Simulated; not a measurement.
**Nudged elastic band run: CH$_{7}$ClGeO**

Input:

```yaml
crystal:
  periodic: [false, false, false]
  atoms:
    - { symbol: Ge, position_ang: [-0.094155, -0.375816, -1.21819] }
    - { symbol: Cl, position_ang: [1.664787, 0.984294, -1.243622] }
    - { symbol: H, position_ang: [0.086755, -1.26444, -2.481191] }
    - { symbol: H, position_ang: [-1.33954, 0.539378, -1.378642] }
    - { symbol: C, position_ang: [-0.077849, -1.380411, 0.464812] }
    - { symbol: H, position_ang: [0.718396, 1.865235, 0.915896] }
    - { symbol: O, position_ang: [-0.043638, 1.866279, 1.531224] }
    - { symbol: H, position_ang: [-0.936146, -2.082515, 0.486078] }
    - { symbol: H, position_ang: [-0.168811, -0.649288, 1.291186] }
    - { symbol: H, position_ang: [0.865229, -1.951934, 0.563225] }
    - { symbol: H, position_ang: [-0.674927, 2.449219, 1.069224] }
basis:
  gaussian: { orbitals: def2-SVP }
hamiltonian:
  xc: revpbe
neb:
  order_check: false
  images: 7
  f_tol: 0.05
  max_iterations: 60
  final_atoms:
    - { symbol: Ge, position_ang: [-0.84533369, -0.0065388, -0.60148472] }
    - { symbol: Cl, position_ang: [2.82423949, 1.2420479, 0.30973362] }
    - { symbol: H, position_ang: [-0.32342598, -0.03280122, -2.06877547] }
    - { symbol: H, position_ang: [-2.4018564, 0.07614146, -0.58817562] }
    - { symbol: C, position_ang: [-0.12365615, -1.44677171, 0.50961989] }
    - { symbol: H, position_ang: [1.50736971, 1.46589742, 0.34602305] }
    - { symbol: O, position_ang: [-0.21738104, 1.53214786, 0.21267569] }
    - { symbol: H, position_ang: [-0.361444, -2.43103267, 0.059731] }
    - { symbol: H, position_ang: [-0.56210903, -1.3954159, 1.52483898] }
    - { symbol: H, position_ang: [0.97560688, -1.33501292, 0.58281975] }
    - { symbol: H, position_ang: [-0.4719088, 2.33133958, -0.28700616] }
  initial_path:
    images:
      - { positions_ang: [[-0.094155, -0.375816, -1.21819], [1.664787, 0.984294, -1.243622], [0.086755, -1.26444, -2.481191], [-1.33954, 0.539378, -1.378642], [-0.077849, -1.380411, 0.464812], [0.718396, 1.865235, 0.915896], [-0.043638, 1.866279, 1.531224], [-0.936146, -2.082515, 0.486078], [-0.168811, -0.649288, 1.291186], [0.865229, -1.951934, 0.563225], [-0.674927, 2.449219, 1.069224]] }
      - { positions_ang: [[-0.15999825, -0.28696186, -1.08098369], [1.7754987, 0.91019089, -0.99792582], [0.08323596, -0.91748947, -2.39113365], [-1.47646169, 0.45535947, -1.21601493], [-0.06523644, -1.4272711, 0.47600463], [0.76829994, 1.82882991, 0.81333572], [-0.11988939, 1.8502905, 1.27713198], [-0.92438582, -2.11832193, 0.49147904], [-0.0920092, -0.78697362, 1.34783047], [0.86252838, -1.99295777, 0.47074956], [-0.65148119, 2.48530597, 0.80952671]] }
      - { positions_ang: [[-0.2258415, -0.19810771, -0.94377738], [1.8862104, 0.83608777, -0.75222964], [0.07971691, -0.57053895, -2.3010763], [-1.61338337, 0.37134095, -1.05338787], [-0.05262388, -1.47413121, 0.48719726], [0.81820388, 1.79242481, 0.71077543], [-0.19614079, 1.83430201, 1.02303996], [-0.91262563, -2.15412885, 0.49688008], [-0.0152074, -0.92465924, 1.40447493], [0.85982776, -2.03398153, 0.37827412], [-0.62803538, 2.52139294, 0.54982942]] }
      - { positions_ang: [[-0.29168474, -0.10925357, -0.80657107], [1.9969221, 0.76198466, -0.50653347], [0.07619787, -0.22358842, -2.21101896], [-1.75030506, 0.28732242, -0.8907608], [-0.04001133, -1.52099131, 0.49838989], [0.86810782, 1.75601972, 0.60821515], [-0.27239218, 1.81831351, 0.76894793], [-0.90086545, -2.18993578, 0.50228112], [0.0615944, -1.06234486, 1.4611194], [0.85712713, -2.0750053, 0.28579868], [-0.60458957, 2.55747991, 0.29013213]] }
      - { positions_ang: [[-0.35752799, -0.02039943, -0.66936476], [2.1076338, 0.68788155, -0.26083729], [0.07267883, 0.12336211, -2.12096161], [-1.88722674, 0.2033039, -0.72813374], [-0.02739877, -1.56785141, 0.50958251], [0.91801177, 1.71961463, 0.50565487], [-0.34864357, 1.80232502, 0.51485591], [-0.88910526, -2.2257427, 0.50768216], [0.1383962, -1.20003048, 1.51776387], [0.85442651, -2.11602906, 0.19332324], [-0.58114376, 2.59356689, 0.03043484]] }
      - { positions_ang: [[-0.47947942, -0.01693427, -0.65239475], [2.28678522, 0.82642313, -0.11819456], [-0.02634738, 0.08432128, -2.10791507], [-2.01588416, 0.17151329, -0.69314421], [-0.05146311, -1.53758148, 0.50959186], [1.06535125, 1.65618532, 0.46574691], [-0.31582794, 1.73478073, 0.43931086], [-0.75718995, -2.2770652, 0.39569437], [-0.0367301, -1.24887683, 1.51953264], [0.8847216, -1.92077503, 0.29069737], [-0.55383502, 2.52801006, -0.04892541]] }
      - { positions_ang: [[-0.60143084, -0.01346911, -0.63542474], [2.46593664, 0.96496472, 0.02444816], [-0.12537358, 0.04528044, -2.09486854], [-2.14454157, 0.13972268, -0.65815468], [-0.07552746, -1.50731156, 0.5096012], [1.21269074, 1.59275602, 0.42583896], [-0.2830123, 1.66723644, 0.3637658], [-0.62527463, -2.32838769, 0.28370658], [-0.21185641, -1.29772319, 1.52130142], [0.9150167, -1.72552099, 0.3880715], [-0.52652628, 2.46245324, -0.12828566]] }
      - { positions_ang: [[-0.72338226, -0.01000396, -0.61845473], [2.64508806, 1.10350631, 0.16709089], [-0.22439978, 0.00623961, -2.08182201], [-2.27319899, 0.10793207, -0.62316515], [-0.0995918, -1.47704163, 0.50961054], [1.36003022, 1.52932672, 0.385931], [-0.25019667, 1.59969215, 0.28822075], [-0.49335932, -2.37971018, 0.17171879], [-0.38698272, -1.34656954, 1.5230702], [0.94531179, -1.53026696, 0.48544562], [-0.49921754, 2.39689641, -0.20764591]] }
      - { positions_ang: [[-0.84533369, -0.0065388, -0.60148472], [2.82423949, 1.2420479, 0.30973362], [-0.32342598, -0.03280122, -2.06877547], [-2.4018564, 0.07614146, -0.58817562], [-0.12365615, -1.44677171, 0.50961989], [1.50736971, 1.46589742, 0.34602305], [-0.21738104, 1.53214786, 0.21267569], [-0.361444, -2.43103267, 0.059731], [-0.56210903, -1.3954159, 1.52483898], [0.97560688, -1.33501292, 0.58281975], [-0.4719088, 2.33133958, -0.28700616]] }
```

Launched with:

```bash
$ dft run input.yaml --threads 2 --pin off --max-ram 3072MiB --backend cpu --events-out ev --progress --plain --runs-dir out
```

Output, in part (warnings, iteration lines, the closing report on the highest movable image, with atoms numbered from 0):

```
NEB end point (image 0): max|allowed force component| = 1.442e-2 eV/Å (the criterion of neb.relax_end_points is 1.000e-2)
NEB end point (image 8): max|allowed force component| = 2.891e-2 eV/Å (the criterion of neb.relax_end_points is 1.000e-2)
NEB iter   1: max|band force component| = 3.405e0 eV/Å  barrier→ = 1.3992 eV  barrier← = 1.0322 eV  Δτ_max = 0.2000 Å  (248 SCF iters)
NEB iter   2: max|band force component| = 2.190e0 eV/Å  barrier→ = 1.1197 eV  barrier← = 0.7527 eV  Δτ_max = 0.1999 Å  (210 SCF iters)
NEB iter   3: max|band force component| = 4.166e0 eV/Å  barrier→ = 1.0274 eV  barrier← = 0.6604 eV  Δτ_max = 0.0990 Å  (210 SCF iters)
NEB iter   4: max|band force component| = 5.760e-1 eV/Å  barrier→ = 0.9794 eV  barrier← = 0.6125 eV  Δτ_max = 0.1938 Å  (201 SCF iters)
NEB iter   5: max|band force component| = 2.655e0 eV/Å  barrier→ = 0.9434 eV  barrier← = 0.5765 eV  Δτ_max = 0.0970 Å  (205 SCF iters)
NEB iter   6: max|band force component| = 4.927e-1 eV/Å  barrier→ = 0.9384 eV  barrier← = 0.5715 eV  CI = image 4  Δτ_max = 0.1811 Å  (200 SCF iters)
NEB iter   7: max|band force component| = 3.651e-1 eV/Å  barrier→ = 0.9582 eV  barrier← = 0.5913 eV  CI = image 4  Δτ_max = 0.1811 Å  (205 SCF iters)
NEB iter   8: max|band force component| = 7.750e-1 eV/Å  barrier→ = 0.9536 eV  barrier← = 0.5866 eV  CI = image 4  Δτ_max = 0.0914 Å  (204 SCF iters)
NEB iter   9: max|band force component| = 2.202e-1 eV/Å  barrier→ = 0.9498 eV  barrier← = 0.5828 eV  CI = image 4  Δτ_max = 0.1886 Å  (204 SCF iters)
NEB iter  10: max|band force component| = 6.048e-1 eV/Å  barrier→ = 0.9448 eV  barrier← = 0.5779 eV  CI = image 4  Δτ_max = 0.0909 Å  (206 SCF iters)
NEB iter  11: max|band force component| = 1.823e0 eV/Å  barrier→ = 0.9437 eV  barrier← = 0.5767 eV  CI = image 4  Δτ_max = 0.0433 Å  (198 SCF iters)
NEB iter  12: max|band force component| = 4.502e-1 eV/Å  barrier→ = 0.9433 eV  barrier← = 0.5763 eV  CI = image 4  Δτ_max = 0.0894 Å  (201 SCF iters)
NEB iter  13: max|band force component| = 5.745e-2 eV/Å  barrier→ = 0.9431 eV  barrier← = 0.5761 eV  CI = image 4  Δτ_max = 0.0782 Å  (198 SCF iters)
NEB iter  14: max|band force component| = 1.397e-1 eV/Å  barrier→ = 0.9430 eV  barrier← = 0.5761 eV  CI = image 4  Δτ_max = 0.0389 Å  (177 SCF iters)
NEB iter  15: max|band force component| = 4.075e-1 eV/Å  barrier→ = 0.9430 eV  barrier← = 0.5760 eV  CI = image 4  Δτ_max = 0.0195 Å  (168 SCF iters)
NEB iter  16: max|band force component| = 9.015e-2 eV/Å  barrier→ = 0.9430 eV  barrier← = 0.5760 eV  CI = image 4  Δτ_max = 0.0389 Å  (154 SCF iters)
NEB iter  17: max|band force component| = 1.149e-1 eV/Å  barrier→ = 0.9430 eV  barrier← = 0.5760 eV  CI = image 4  Δτ_max = 0.0085 Å  (144 SCF iters)
NEB iter  18: max|band force component| = 2.913e-2 eV/Å  barrier→ = 0.9430 eV  barrier← = 0.5760 eV  CI = image 4  Δτ_max = 0.0000 Å  (345 SCF iters)
Total energy: -72218.29324791 eV, -2653.9733255434 hartree
Atom 0 at    -0.357824     0.000443    -0.621708 Å, force     0.000078    -0.000376     0.000233 eV/Å
Atom 1 at     2.190720     0.740077    -0.285634 Å, force    -0.000093     0.000113    -0.000087 eV/Å
Atom 2 at     0.026932     0.030650    -2.123839 Å, force     0.000033    -0.000035     0.000189 eV/Å
Atom 3 at    -1.909715     0.291416    -0.598725 Å, force     0.000147     0.000086    -0.000169 eV/Å
Atom 4 at    -0.043198    -1.573570     0.503681 Å, force    -0.001044     0.000194    -0.000230 eV/Å
Atom 5 at     0.838248     1.776752     0.406119 Å, force    -0.000936    -0.000862     0.000710 eV/Å
Atom 6 at    -0.205557     1.769435     0.512839 Å, force     0.001948     0.000732    -0.001286 eV/Å
Atom 7 at    -0.852087    -2.312149     0.328598 Å, force     0.000295     0.000089     0.000077 eV/Å
Atom 8 at    -0.070488    -1.258495     1.565284 Å, force     0.000389     0.000323    -0.000286 eV/Å
Atom 9 at     0.948813    -2.006414     0.283412 Å, force     0.000189    -0.000063     0.000158 eV/Å
Atom 10 at    -0.565743     2.541855     0.029972 Å, force    -0.001007    -0.000200     0.000690 eV/Å
Dipole moment:    -0.701740     0.147128     0.007401 e Å
```

The forces met the threshold. A vibrational analysis at the climbing image gives one clearly imaginary mode, 155i cm⁻¹: a first-order saddle point. The orbitals stay closed-shell, which can raise the energy where a bond breaks towards radicals; this wasn't checked here.

Final band (atoms are numbered from 1 in the order of the input):

```tsv
image	path coordinate (Å)	energy (kJ/mol)	Ge1–Cl2 (Å)	H6–O7 (Å)	Ge1–O7 (Å)
0	0.00	0.0	2.22	0.98	3.55
1	0.85	2.9	2.22	0.98	3.42
2	1.69	15.0	2.24	0.98	3.23
3	2.54	63.2	2.34	0.99	2.64
4	3.38	91.0	2.67	1.05	2.11
5	3.95	70.3	3.05	1.34	1.93
6	4.52	42.1	3.53	1.63	1.86
7	5.09	36.8	3.85	1.72	1.85
8	5.66	35.4	3.98	1.73	1.85
```

Run time: 3.4 min on 2 threads of AMD EPYC 7R13 Processor (Zen 3) (shared host), peak memory 0.18 GiB.
